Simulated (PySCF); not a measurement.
Family: adamantane-like sesquioxide and sesquichalcogenide cages. Isolated molecules, 0 K electronic values unless said otherwise. Each species was relaxed from one start; no search for lower structures was made at this level. Multiplicities of some members were assumed. In the def2 sets, heavy atoms carry core potentials.

The S1 excitation (TDA) from two functionals at the same geometries (B3LYP-D3(BJ)/def2-SVP), both in PySCF: PBE-D3(BJ)/def2-SVP and B3LYP-D3(BJ)/def2-SVP. B3LYP has the VWN-RPA correlation part, as in Gaussian. Excitations are Tamm–Dancoff values on a coarser integration grid. The basis has no diffuse functions, so Rydberg states are missing or too high.

```csv
species,PBE-D3(BJ)/def2-SVP (eV),B3LYP-D3(BJ)/def2-SVP (eV)
In4O6,0.77,1.54
Ga4O6,1.41,2.29
Al4O6,2.51,3.37
B4O6,2.81,3.68
Sc4O6,3.09,3.76
Y4O6,2.84,3.49
```

Over these rows, drawn at random from the members with no instability flagged (it was tested for open shells, ions and some series alone), PBE minus B3LYP-D3(BJ): mean -0.78 eV, from -0.87 eV to -0.66 eV.
